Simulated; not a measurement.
Question: The dubnium ion Db+ is in [Rn] 5f14 6d2 7s2. Method: scalar-relativistic Kohn-Sham, BLYP, spin-polarised, spherical densities, finite nucleus; Fermi nuclear charge, rms radius of each element as measured or else 0.836 A^(1/3) + 0.57 fm; computed with a radial shooting solver on a logarithmic mesh with Libxc functionals. Open shells are filled with parallel spins first. One electron is removed from 6p, 7s, 5f, 6d in turn, with full relaxation. Which removal costs least, and what does each cost?

Answer: 6d 15.384 eV; 7s 16.273 eV; 5f 39.790 eV; 6p 50.798 eV. The 6d electron leaves first.

Timing: 5 timed runs behind this took 0.35 to 0.39 s of wall time each (median 0.36 s), on one thread (processor not recorded).
